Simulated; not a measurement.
Born–Oppenheimer molecular dynamics of BH₄NSSi (8 atoms, charge 0, multiplicity 1). It starts at the highest image of a converged band. Of that band: Neighbouring images differ by up to 1.4 eV, so the band resolves the path poorly. A vibrational analysis at the climbing image gives one clearly imaginary mode, 1334i cm⁻¹: a first-order saddle point.

These are results of RKS PBE-D4/def2-SVP, not measurements.

```
ensemble                      : NVE (velocity Verlet)
time step                     : 0.5 fs
steps asked                   : 200
starting velocities drawn for : 100 K
seed                          : 7738
```

Frames 0.5 fs apart, positions in Å, forces in eV/Å.

Velocities at 50.0 fs (Å/ps):

```
B 25.40 -24.41 -4.30
N -12.58 11.82 8.14
Si -0.15 -0.46 -1.05
S -0.12 -0.22 0.46
H -102.35 125.84 -47.37
H 10.19 -16.47 17.30
H -1.44 5.55 -18.79
H 4.34 2.22 -3.19
```

```xyz
8
Properties=species:S:1:pos:R:3:forces:R:3 time_fs=50.0 energy_less_start_eV=-2.447 T=3251
B -0.155 1.409 -1.885 2.29 -1.30 -0.53
N 0.191 0.669 -0.872 -1.22 1.78 -2.39
Si 0.553 -0.246 0.512 0.19 -0.52 0.34
S -0.490 -2.158 0.580 0.20 0.09 -0.02
H 0.152 1.800 -3.089 -1.13 -0.18 1.88
H 0.159 0.664 1.604 -0.03 0.07 0.66
H 2.044 -0.568 0.549 -0.44 -0.05 0.03
H -1.756 -1.656 0.476 0.14 0.12 0.03
8
Properties=species:S:1:pos:R:3:forces:R:3 time_fs=50.5 energy_less_start_eV=-2.491 T=3308
B -0.142 1.396 -1.888 1.92 -0.56 -1.31
N 0.185 0.675 -0.868 -0.98 1.37 -1.98
Si 0.553 -0.246 0.512 0.18 -0.48 0.32
S -0.490 -2.159 0.580 0.23 0.08 -0.03
H 0.100 1.863 -3.111 -1.01 -0.53 2.30
H 0.164 0.655 1.614 -0.03 0.06 0.62
H 2.043 -0.565 0.540 -0.42 -0.06 0.04
H -1.754 -1.655 0.474 0.11 0.13 0.03
8
Properties=species:S:1:pos:R:3:forces:R:3 time_fs=51.0 energy_less_start_eV=-2.502 T=3321
B -0.129 1.384 -1.890 1.49 0.21 -2.07
N 0.178 0.681 -0.864 -0.74 0.93 -1.49
Si 0.553 -0.246 0.511 0.14 -0.43 0.32
S -0.490 -2.159 0.580 0.27 0.07 -0.04
H 0.045 1.925 -3.127 -0.83 -0.89 2.63
H 0.169 0.647 1.625 -0.02 0.04 0.57
H 2.041 -0.562 0.531 -0.37 -0.08 0.05
H -1.751 -1.654 0.473 0.07 0.14 0.03
8
Properties=species:S:1:pos:R:3:forces:R:3 time_fs=51.5 energy_less_start_eV=-2.483 T=3297
B -0.115 1.371 -1.893 1.02 0.97 -2.75
N 0.172 0.688 -0.861 -0.50 0.48 -0.96
Si 0.553 -0.246 0.511 0.08 -0.35 0.34
S -0.490 -2.159 0.581 0.30 0.06 -0.05
H -0.012 1.984 -3.136 -0.61 -1.22 2.85
H 0.174 0.640 1.637 0.00 0.01 0.49
H 2.037 -0.560 0.522 -0.32 -0.09 0.05
H -1.749 -1.652 0.472 0.03 0.15 0.03
8
Properties=species:S:1:pos:R:3:forces:R:3 time_fs=52.0 energy_less_start_eV=-2.440 T=3243
B -0.101 1.359 -1.897 0.55 1.68 -3.35
N 0.165 0.694 -0.858 -0.27 0.04 -0.41
Si 0.553 -0.247 0.510 0.00 -0.27 0.36
S -0.490 -2.159 0.581 0.34 0.05 -0.06
H -0.071 2.040 -3.139 -0.36 -1.52 2.97
H 0.179 0.632 1.650 0.02 -0.02 0.40
H 2.033 -0.558 0.513 -0.25 -0.11 0.05
H -1.746 -1.649 0.470 -0.01 0.16 0.03
8
Properties=species:S:1:pos:R:3:forces:R:3 time_fs=52.5 energy_less_start_eV=-2.381 T=3168
B -0.087 1.347 -1.901 0.09 2.32 -3.86
N 0.158 0.701 -0.855 -0.07 -0.36 0.11
Si 0.553 -0.247 0.510 -0.09 -0.18 0.40
S -0.490 -2.159 0.581 0.36 0.04 -0.07
H -0.130 2.093 -3.135 -0.10 -1.80 3.03
H 0.184 0.624 1.665 0.04 -0.06 0.30
H 2.029 -0.556 0.504 -0.18 -0.13 0.06
H -1.743 -1.647 0.469 -0.05 0.17 0.03
8
Properties=species:S:1:pos:R:3:forces:R:3 time_fs=53.0 energy_less_start_eV=-2.313 T=3081
B -0.073 1.336 -1.906 -0.35 2.88 -4.25
N 0.151 0.707 -0.852 0.10 -0.70 0.57
Si 0.553 -0.248 0.509 -0.19 -0.08 0.45
S -0.490 -2.159 0.581 0.38 0.04 -0.08
H -0.189 2.142 -3.123 0.16 -2.06 3.04
H 0.189 0.616 1.680 0.06 -0.11 0.19
H 2.024 -0.554 0.495 -0.09 -0.14 0.06
H -1.740 -1.644 0.468 -0.08 0.17 0.03
8
Properties=species:S:1:pos:R:3:forces:R:3 time_fs=53.5 energy_less_start_eV=-2.244 T=2991
B -0.059 1.325 -1.912 -0.74 3.34 -4.50
N 0.144 0.714 -0.849 0.24 -0.96 0.93
Si 0.553 -0.248 0.509 -0.29 0.01 0.50
S -0.490 -2.159 0.581 0.39 0.03 -0.09
H -0.249 2.185 -3.104 0.43 -2.28 3.00
H 0.195 0.607 1.696 0.08 -0.15 0.07
H 2.019 -0.553 0.486 0.00 -0.16 0.06
H -1.738 -1.640 0.467 -0.10 0.17 0.03
8
Properties=species:S:1:pos:R:3:forces:R:3 time_fs=54.0 energy_less_start_eV=-2.179 T=2908
B -0.045 1.315 -1.919 -1.10 3.67 -4.56
N 0.137 0.720 -0.845 0.34 -1.13 1.15
Si 0.553 -0.248 0.509 -0.39 0.10 0.56
S -0.490 -2.159 0.582 0.39 0.04 -0.10
H -0.307 2.223 -3.078 0.69 -2.47 2.90
H 0.200 0.599 1.711 0.10 -0.19 -0.04
H 2.014 -0.552 0.478 0.08 -0.18 0.05
H -1.736 -1.637 0.466 -0.11 0.17 0.03
8
Properties=species:S:1:pos:R:3:forces:R:3 time_fs=54.5 energy_less_start_eV=-2.124 T=2838
B -0.032 1.306 -1.928 -1.40 3.86 -4.42
N 0.131 0.726 -0.842 0.40 -1.21 1.22
Si 0.553 -0.249 0.509 -0.49 0.17 0.62
S -0.489 -2.159 0.582 0.38 0.04 -0.11
H -0.363 2.255 -3.045 0.94 -2.62 2.75
H 0.206 0.590 1.727 0.12 -0.22 -0.14
H 2.009 -0.552 0.469 0.17 -0.19 0.05
H -1.734 -1.632 0.465 -0.11 0.16 0.03
8
Properties=species:S:1:pos:R:3:forces:R:3 time_fs=55.0 energy_less_start_eV=-2.083 T=2785
B -0.018 1.298 -1.937 -1.67 3.93 -4.08
N 0.124 0.732 -0.838 0.44 -1.19 1.14
Si 0.553 -0.249 0.508 -0.57 0.23 0.67
S -0.489 -2.159 0.582 0.36 0.05 -0.13
H -0.417 2.281 -3.006 1.17 -2.72 2.56
H 0.212 0.580 1.742 0.13 -0.25 -0.24
H 2.004 -0.552 0.461 0.24 -0.20 0.05
H -1.732 -1.628 0.464 -0.10 0.15 0.04
8
Properties=species:S:1:pos:R:3:forces:R:3 time_fs=55.5 energy_less_start_eV=-2.055 T=2749
B -0.005 1.290 -1.947 -1.91 3.89 -3.57
N 0.117 0.737 -0.834 0.46 -1.10 0.90
Si 0.553 -0.250 0.508 -0.63 0.28 0.72
S -0.489 -2.159 0.582 0.32 0.06 -0.14
H -0.469 2.300 -2.960 1.38 -2.78 2.33
H 0.218 0.570 1.757 0.14 -0.26 -0.33
H 2.000 -0.552 0.453 0.31 -0.21 0.04
H -1.731 -1.623 0.463 -0.09 0.13 0.04
```

Of the whole run (100 fs, mean temperature of the second half 1823 K): The conserved energy stayed within 0.73 meV per atom of its start (net change 0.079 meV per atom), so the integration is sound. The kinetic energy rose, since the run started high on the potential surface and went downhill. It ends in pieces (BH3NSSi + H), so much of that is their flight and rotation, not heat. A run of 0.1 ps of so small a system gives no equilibrium averages. The orbitals stay closed-shell, which can raise the energy where a bond breaks towards radicals; this wasn't checked here.

The run took 3.7 min on 2 threads of Intel(R) Xeon(R) Platinum 8488C (Sapphire Rapids) (shared host), peak memory 0.14 GiB.
